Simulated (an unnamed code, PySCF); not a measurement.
Gas-phase reaction 2 R1 → P1, each structure at its B3LYP-D3(BJ)/def2-TZVP stationary point, reached from a drawn start (curvature not checked).
R1: H2 (SMILES [H][H]), charge 0, multiplicity 1.
P1, H4 (SMILES [H][H].[H][H]) (charge 0, multiplicity 1):
| atom | x (Å) | y (Å) | z (Å) |
|---|---|---|---|
| H | -0.3719 | -1.9054 | 0.0000 |
| H | 0.3719 | -1.9054 | 0.0000 |
| H | -0.3719 | 1.9054 | 0.0000 |
| H | 0.3719 | 1.9054 | 0.0000 |

P less R. No zero-point or thermal terms. One arrangement of each flexible species, with no search for the lowest. No counterpoise correction.

Run with the unnamed code; PySCF for the D3/D4 terms. No computed number here is a measurement.

Total energies in hartree:

| structure | PBE/def2-TZVPPD | B3LYP-D3(BJ)/def2-TZVPPD | CCSD(T)/aug-cc-pVQZ |
|---|---|---|---|
| R1 | -1.166125 | -1.180162 | -1.173865 |
| P1 | -2.332339 | -2.360311 | -2.347781 |

Problem. Work out the reaction energy at each level in kJ/mol (1 hartree = 2625.49964 kJ/mol), and say how far PBE/def2-TZVPPD lies from CCSD(T)/aug-cc-pVQZ.

Solution. 
- PBE/def2-TZVPPD: (-2.332339) − 2 × (-1.166125) = -0.000089 hartree = -0.2 kJ/mol
- B3LYP-D3(BJ)/def2-TZVPPD: (-2.360311) − 2 × (-1.180162) = 0.000013 hartree = 0.0 kJ/mol
- CCSD(T)/aug-cc-pVQZ: (-2.347781) − 2 × (-1.173865) = -0.000051 hartree = -0.1 kJ/mol
PBE/def2-TZVPPD less CCSD(T)/aug-cc-pVQZ: -0.1 kJ/mol. CCSD(T)/aug-cc-pVQZ is the level counted from, the highest shown, and no exact or measured value.
